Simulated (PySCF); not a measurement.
Someone meant to run PBE0/6-31G*, IEF-PCM(water) run with PySCF on CH₃Mg (SMILES [CH3][Mg]), doublet, at a GFN2-xTB geometry (such geometries of metal compounds can be far from the true shape) (the spin is typed, not shown lowest).

Here is a job for PySCF.
```python
from pyscf import gto, scf, dft, solvent

mol = gto.Mole()
mol.atom = '''
    Mg   -0.69844116   -0.41544249   -0.56530309
    C     0.83911434    0.49911685    0.67916091
    H     1.38690743   -0.26111309    1.24713351
    H     0.39746036    1.20199386    1.39437093
    H     1.56224005    1.04972799    0.06716722
'''
mol.basis = '6-31g*'
mol.spin = 1
mol.verbose = 3
mol.build()

mf = dft.UKS(mol)
mf.xc = 'pbe0'
mf = mf.PCM()
mf.with_solvent.method = 'IEFPCM-SMD'
mf.with_solvent.eps = 78.3553
mf.kernel()
```

The log (banner, timings and long lists left out):

```
WARN: PCM is an experimental feature. It is still in testing.
Features and APIs may be changed in the future.

Traceback (most recent call last):
  File "input.py", line 21, in <module>
  File "<string>", line 2, in kernel
  File "site-packages/pyscf/scf/hf.py", line 2099, in scf
  File "site-packages/pyscf/scf/hf.py", line 132, in kernel
  File "site-packages/pyscf/solvent/_attach_solvent.py", line 88, in get_veff
  File "site-packages/pyscf/solvent/ddcosmo.py", line 764, in kernel
  File "site-packages/pyscf/solvent/pcm.py", line 470, in _get_vind
  File "site-packages/pyscf/solvent/pcm.py", line 445, in build
RuntimeError: Unknown implicit solvent model: IEFPCM-SMD
```

Task: Find the mistake and give the fix.

Result: The model's name is misspelt. The run stops with an error: `RuntimeError: Unknown implicit solvent model: IEFPCM-SMD`. Mend: 'IEF-PCM'.
```diff
 mf = mf.PCM()
-mf.with_solvent.method = 'IEFPCM-SMD'
+mf.with_solvent.method = 'IEF-PCM'
 mf.with_solvent.eps = 78.3553
```
The mended run converges to -239.77687 Eh.
